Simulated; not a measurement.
Consider the formal exchange of groups at a Ge–N bond: `C[N](C)[GeH]` + `CC` → `C[CH2][GeH]` + `CNC`.

Computed with an electronic-structure code on PBE0-D4/def2-TZVP structures; ΔE is electronic, products minus reactants. CCSD(T)/CBS adds triple-zeta CCSD(T) − MP2 to the extrapolated MP2 energy (def2 sets, frozen cores). This one scheme is used for every species. DFT in def2-TZVPP. HSE06 is defined as in plane-wave codes. For Ge outer-core shells are correlated without core-valence functions, which leaves a few kJ/mol of doubt a bond. Scalar relativity is left out up to krypton.

```json
{"level": "LDA (SPW92)", "ΔE (kJ/mol)": "128.4", "difference from CCSD(T)/CBS": "10.9"}
{"level": "PBE-D4", "ΔE (kJ/mol)": "121.2", "difference from CCSD(T)/CBS": "3.7"}
{"level": "BLYP-D4", "ΔE (kJ/mol)": "126.8", "difference from CCSD(T)/CBS": "9.3"}
{"level": "r2SCANh-D4", "ΔE (kJ/mol)": "121.1", "difference from CCSD(T)/CBS": "3.6"}
{"level": "B2PLYP", "ΔE (kJ/mol)": "121.7", "difference from CCSD(T)/CBS": "4.2"}
{"level": "PBE-QIDH", "ΔE (kJ/mol)": "116.1", "difference from CCSD(T)/CBS": "-1.4"}
{"level": "PBE", "ΔE (kJ/mol)": "118.8", "difference from CCSD(T)/CBS": "1.3"}
{"level": "BLYP", "ΔE (kJ/mol)": "121.8", "difference from CCSD(T)/CBS": "4.3"}
{"level": "r2SCAN", "ΔE (kJ/mol)": "123.5", "difference from CCSD(T)/CBS": "6.0"}
{"level": "HSE06", "ΔE (kJ/mol)": "112.3", "difference from CCSD(T)/CBS": "-5.2"}
{"level": "CAM-B3LYP", "ΔE (kJ/mol)": "116.6", "difference from CCSD(T)/CBS": "-0.9"}
{"level": "RPA@PBE/def2-TZVPP", "ΔE (kJ/mol)": "119.0", "difference from CCSD(T)/CBS": "1.5"}
{"level": "HF/def2-SVP", "ΔE (kJ/mol)": "104.3", "difference from CCSD(T)/CBS": "-13.2"}
{"level": "CCSD(T)/def2-SVP", "ΔE (kJ/mol)": "129.3", "difference from CCSD(T)/CBS": "11.8"}
{"level": "HF/def2-TZVPP", "ΔE (kJ/mol)": "100.3", "difference from CCSD(T)/CBS": "-17.2"}
{"level": "MP2/CBS(def2)", "ΔE (kJ/mol)": "123.6", "difference from CCSD(T)/CBS": "6.1"}
{"level": "CCSD(T)/CBS", "ΔE (kJ/mol)": "117.5", "difference from CCSD(T)/CBS": "0"}
```

Largest T1 diagnostic among the species: 0.016.

At CCSD(T), def2-SVP lies +11.8 kJ/mol from the extrapolated value and def2-TZVPP +1.4 kJ/mol. From BLYP to BHLYP (50 % exact exchange), in def2-TZVPP and without D4, ΔE moves by −10.4 kJ/mol. The D4 term adds +3.9 kJ/mol with B3LYP and +2.1 kJ/mol with PBE0; it sums over pairs of atoms, weighted by their polarisabilities, and B3LYP, whose exchange is more repulsive, gets the larger term.

B3LYP here is the variant with VWN-RPA as its local correlation; programs differ in this.

CCSD(T)/CBS has its own doubt, a few kJ/mol and more with outer-core shells, so smaller differences from it don't rank the levels.

Wall times of runs on species here (8 to 11 atoms): BLYP-D4/def2-TZVPP single point (4 runs), 0.55 to 1.4 s each; PBE-D4/def2-TZVPP single point (4 runs), 0.7 to 1.8 s each; CCSD(T)/def2-SVP single point (4 runs), 0.5 to 2.8 s each; r2SCANh-D4/def2-TZVPP single point (4 runs), 1.1 to 2.7 s each; CCSD(T)/def2-TZVPP single point (4 runs), 6 to 48 s each; PBE0-D4/def2-TZVP vibrational analysis (4 runs), 20 to 67 s each. They ran on 2 to 4 threads of AMD EPYC 9R45 (where recorded). Some hosts were shared, so the times are rough. The program was a development build.
